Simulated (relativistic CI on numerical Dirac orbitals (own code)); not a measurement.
## Ra³⁷⁺: q coefficients and field-shift factors

Calculated at this level of theory: Dirac-Coulomb-Breit CI, separate exchange-only KLI orbitals for each configuration, derivatives by finite differences, unscaled Slater integrals, QED left out (own radial code, finite nucleus).

CI space (outside the closed core [Ar] 3d10 4p6 4d10): 4s2 4f5, 4s2 4f4 5s, 4s2 4f3 5s2, 4s 4f4 5s2, 4f5 5s2. Levels of other configurations are missing.

With x = (α/α₀)² − 1 an excitation energy changes as ω = ω₀ + qx; K = 2q/ω₀ is the relative enhancement. Terms are leading LS components, so labels can repeat. The field-shift factor is F = δν/δ⟨r²⟩ for the transition from the lowest level.

Lowest level 4s2 4f5 4G°_5/2.

| Level | ω₀ (cm⁻¹) | q (cm⁻¹) | K | F (GHz/fm²) |
| --- | --- | --- | --- | --- |
| 4s2 4f5 6H°_7/2 | 52791.3 | 75060 | 2.84 | 5.89 |
| 4s2 4f5 6H°_5/2 | 66116.0 | 68080 | 2.06 | 5.65 |
| 4s2 4f5 6F°_3/2 | 71498.2 | 71100 | 1.99 | 5.94 |
| 4s2 4f5 6F°_1/2 | 80357.0 | 80610 | 2.01 | 6.73 |
| 4s2 4f5 6H°_9/2 | 84065.5 | 96990 | 2.31 | 7.91 |
| 4s2 4f5 2L°_15/2 | 93836.2 | 63550 | 1.35 | 5.97 |
| 4s2 4f5 6H°_11/2 | 99223.2 | 90960 | 1.83 | 7.81 |
| 4s2 4f5 6F°_7/2 | 103467.8 | 101600 | 1.96 | 8.54 |
| 4s2 4f5 4I°_13/2 | 106004.6 | 82970 | 1.57 | 7.43 |
| 4s2 4f5 6F°_9/2 | 123814.5 | 101000 | 1.63 | 8.88 |
| 4s2 4f5 6F°_5/2 | 137228.9 | 123100 | 1.79 | 10.5 |
| 4s2 4f5 4G°_11/2 | 142251.7 | 114500 | 1.61 | 10.1 |
| 4s2 4f5 4I°_9/2 | 146926.8 | 126900 | 1.73 | 11 |
| 4s2 4f5 4M°_15/2 | 148300.9 | 145300 | 1.96 | 12.3 |
| 4s2 4f5 4P°_5/2 | 149439.4 | 117600 | 1.57 | 10.4 |
| 4s2 4f5 4F°_3/2 | 151788.1 | 143100 | 1.89 | 12.1 |
| 4s2 4f5 4K°_11/2 | 154261.6 | 134800 | 1.75 | 11.7 |
| 4s2 4f5 6H°_13/2 | 154968.1 | 146500 | 1.89 | 12.5 |
| 4s2 4f5 2P°_1/2 | 164480.7 | 128600 | 1.56 | 11.4 |
| 4s2 4f5 4M°_17/2 | 165348.2 | 136900 | 1.66 | 12.1 |
| 4s2 4f5 6P°_3/2 | 166891.8 | 96240 | 1.15 | 9.3 |
| 4s2 4f5 4H°_7/2 | 169656.9 | 141300 | 1.67 | 12.3 |
| 4s2 4f5 2G°_7/2 | 176800.4 | 122600 | 1.39 | 11.2 |

At this charge energies of transitions that change n are usually good to better than 1 %, and those within a shell (Δn = 0) to a few per cent. Terms inside the open d or f shell come out 10 to 20 % too wide with unscaled integrals.
